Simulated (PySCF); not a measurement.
Ac(CN)3 at several levels of theory

Computed with PySCF 2.14.0 (density fitting, no spin-orbit coupling) at the geometry relaxed with PBE:

```xyz
7
Ac(CN)3 (singlet)
Ac    0.0000    0.0000    0.6189
C     2.4109    0.0000   -0.1696
N     3.5822    0.0000   -0.3205
C    -1.2055    2.0879   -0.1696
N    -1.7911    3.1023   -0.3205
C    -1.2055   -2.0879   -0.1696
N    -1.7911   -3.1023   -0.3205
```

| level | basis | state | HOMO (eV) | gap (eV) | charge on Ac1 (e) | population of f-type functions on Ac1 (core shells left out) | dipole about the centre of mass (D) | largest force component (eV/Å) |
| --- | --- | --- | --- | --- | --- | --- | --- | --- |
| PBE | Ac Stuttgart RSC 1997 with ECP60, C def2-SVP, N def2-SVP | singlet | -7.84 | 3.91 | 1.05 | 0.34 | 6.53 | 0.02 |
| M06-L | the same | singlet | -8.04 | 4.67 | 1.42 | 0.29 | 6.95 | 1.18 |
| BP86 | the same | singlet | -7.96 | 4.08 | 1.08 | 0.33 | 6.57 | 0.09 |
| CAM-B3LYP | the same | singlet | -10.90 | 8.31 | 1.24 | 0.31 | 7.08 | 2.28 |
| PBE | Ac Stuttgart RSC 1997 with ECP60, C def2-TZVP, N def2-TZVP | singlet | -7.93 | 3.92 | 1.18 | 0.26 | 6.57 | 0.86 |

Charges are Mulliken's, which hang on the basis. The relaxation used the grid (50, 194), these runs (75, 302) or, all-electron (x2c bases, spin-free X2C Hamiltonian), (99, 590).

Problem. What does TPSS with Ac Stuttgart RSC 1997 with ECP60, C def2-SVP, N def2-SVP give here?

Solution. state singlet, HOMO (eV) -7.96, gap (eV) 4.20, charge on Ac1 (e) 1.20, population of f-type functions on Ac1 (core shells left out) 0.32, dipole about the centre of mass (D) 6.68, largest force component (eV/Å) 0.37. Time: 13 s on 4 threads of Arm Neoverse V1 (shared host), from an already converged density.

In the first row's basis the gap widens with exact exchange: 3.9 to 4.7 eV for PBE, BP86, TPSS, M06-L (none); 8.3 eV for CAM-B3LYP (rising or full at long range).
